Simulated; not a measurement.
Values are calculated unless marked as measured or tabulated.
Ne V, configuration [He] 2s2 2p2. Code: a radial shooting solver on a logarithmic mesh with Libxc functionals. Model: Dirac Kohn-Sham, revPBE, spin-unpolarised, spherical densities, point nucleus; open shells fill j = l - 1/2 first.

Normalised radial functions P(r) = r R(r) (large component), r in bohr:

```
   r/bohr * 1s1/2, o 2p3/2, + 3s1/2 (the largest magnitude, 2.26, reaches the edge; | marks zero, & curves that meet)
  0.01761                             o+         *
  0.02221                             o +          *
  0.02779                             o +            *
  0.03505                             o +               *
  0.04384                             |o+                  *
  0.05529                             |o +                   *
  0.06917                             | o+                     *
  0.08724                             | o+                       *
   0.1091                             |  &                       *
   0.1376                             | + o                     *
   0.1722                             |+    o                *
   0.2172                             +       o          *
   0.2717                           + |         o   *
   0.3426                         +   |        *  o
   0.4321                        +    |    *       o
   0.5406                        +    | *           o
   0.6817                         +   |*           o
   0.8529                            +*          o
    1.076                             *  +    o
    1.346                             *    o+
    1.697                             *  o     +
    2.123                             *o       +
    2.677                             &      +
     3.35                             &   +
    4.224                             & +
    5.285                             &
    6.665                             &
```

1s1/2: eigenvalue -952.67 eV, 0 radial nodes, <r> = 0.157 bohr, 90 % of the charge inside 0.282 bohr. 2p3/2 (empty): eigenvalue -109.00 eV, 0 radial nodes, <r> = 0.708 bohr, 90 % of the charge inside 1.16 bohr. 3s1/2 (empty): eigenvalue -41.743 eV, 2 radial nodes at r = 0.209, 0.932 bohr, <r> = 2.08 bohr, 90 % of the charge inside 3.02 bohr.

Timing: the calculation behind this needed 0.05 s of wall time on one thread (processor not recorded).
